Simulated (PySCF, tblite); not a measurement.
Isomers of C6H7OS (doublet state), one GFN2-xTB conformer each. Single-point energies are computed at B3LYP/pcH-1 (PySCF, gas phase, no added dispersion term), electronic only. GFN2-xTB treats the open shell by occupation alone, and not every SCF solution was tested for stability.

Problem. Rank them by B3LYP/pcH-1 energy, lowest first (kJ/mol).
A. `O=[S@@]1C=CC2C[C]1C2` [radical]
B. `[CH:1]#[C:2][C@@H:3]1[CH2:4][S@:5](=[O:6])[C:7]1[CH3:8]` (doublet state) with C2–C3–C4–S5 -135°, C3–C4–S5–O6 122°, C4–S5–C7–C8 -177°, C2–C3–C7–S5 136°

Solution. A (0.0), B (38.3).

GFN2-xTB itself gives, in the same order: 0.0, 72.7. Both levels put the same isomer lowest.

Problem. What happens when harmonic zero-point energies from GFN2-xTB frequencies are added?

Solution. 
| SMILES | ZPE (kJ/mol) | electronic (kJ/mol) | with ZPE (kJ/mol) |
| --- | --- | --- | --- |
| O=[S@@]1C=CC2C[C]1C2 | 296.3 | 0.0 | 0.0 |
| C#C[C@@H]1C[S@](=O)[C]1C | 284.0 | 38.3 | 26.0 |

The zero-point energies span 12.3 kJ/mol. The order is unchanged.

Problem. As an exercise, what shares would exp(−E/RT) give at 1000 K from these electronic energies alone (no entropy, no degeneracies)?

Solution. RT = 8.314 kJ/mol: O=[S@@]1C=CC2C[C]1C2 99.0 %, C#C[C@@H]1C[S@](=O)[C]1C 1.0 %.

Wall times with 15 atoms in the input: PySCF (2 runs), 2.2 to 3.1 min each. They ran on one thread of Intel Xeon at 2.5 GHz or Intel Xeon at 2.7 GHz. The hosts were shared, so the times are rough.
